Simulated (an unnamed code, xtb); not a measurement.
# C3H8GeN2Si: 5 structures ranked

5 gas-phase structures of C3H8GeN2Si, from a drawn sample of its isomers (lower ones may exist). Each was relaxed with GFN2-xTB; where two conformers were screened, the lower at r2SCAN-D4/def2-SVP is listed:

A. `C[C@@H]1[SiH2][NH][Ge@@H]1[C]#N`, a singlet
B. `C[C@@H]1[SiH2][NH][Ge@H]1[C]#N`, a singlet
C. `N#C[C@H]1C[SiH2][NH][GeH2]1`, a singlet
D. `[SiH3]c1cc[n]([GeH3])n1`, a singlet
E. `C#[C][Ge@@H]1[CH2]N[SiH2][NH]1`, a singlet

Task: Estimate their order in r2SCAN-D4/def2-SVP energy at these geometries, lowest first.

Result: Calculated order at r2SCAN-D4/def2-SVP: C (0.0), A (27.7), B (29.7), E (105.3), D (113.3) kJ/mol. Less than 1 kcal/mol parts A and B, so the order within that pair means little.

Energies above the lowest of each column, in kJ/mol; the last columns are at B3LYP-D3(BJ)/def2-SVP geometries and were run for some of them only (a dash: not run or not comparable):

```json
{"structure": "C", "GFN2-xTB": "31.8", "HF/STO-3G": "0.0", "r2SCAN-D4/def2-SVP": "0.0", "B3LYP-D3(BJ)/def2-SVP": "0.0", "CCSD(T)/def2-SVP + ΔMP2/def2-TZVPP": "0.0"}
{"structure": "A", "GFN2-xTB": "122.6", "HF/STO-3G": "28.8", "r2SCAN-D4/def2-SVP": "27.7", "B3LYP-D3(BJ)/def2-SVP": "24.4", "CCSD(T)/def2-SVP + ΔMP2/def2-TZVPP": "8.4"}
{"structure": "B", "GFN2-xTB": "123.5", "HF/STO-3G": "28.2", "r2SCAN-D4/def2-SVP": "29.7", "B3LYP-D3(BJ)/def2-SVP": "–", "CCSD(T)/def2-SVP + ΔMP2/def2-TZVPP": "–"}
{"structure": "E", "GFN2-xTB": "87.8", "HF/STO-3G": "147.6", "r2SCAN-D4/def2-SVP": "105.3", "B3LYP-D3(BJ)/def2-SVP": "101.5", "CCSD(T)/def2-SVP + ΔMP2/def2-TZVPP": "80.5"}
{"structure": "D", "GFN2-xTB": "0.0", "HF/STO-3G": "126.0", "r2SCAN-D4/def2-SVP": "113.3", "B3LYP-D3(BJ)/def2-SVP": "–", "CCSD(T)/def2-SVP + ΔMP2/def2-TZVPP": "–"}
```

CCSD(T)/def2-SVP + ΔMP2/def2-TZVPP puts C lowest of those it was run on; GFN2-xTB picks D. Flexible structures stand in one conformer each, not always the lowest. Frequencies (GFN2-xTB) were run for A, C, E alone. The ΔMP2 step shifts differences by up to 33.8 kJ/mol, which makes them less sure. ΔMP2 is the change of the MP2 energy from the smaller to the larger basis.

Over these structures GFN2-xTB departs from r2SCAN-D4/def2-SVP by 66.7 kJ/mol on average once a common shift is removed. The r2SCAN-D4/def2-SVP energy: about 2.5 s on a shared host (unnamed code).

Hardware for the timed runs behind this: 4 threads of Arm Neoverse V1. The machines were shared, and the unnamed code was a development build.
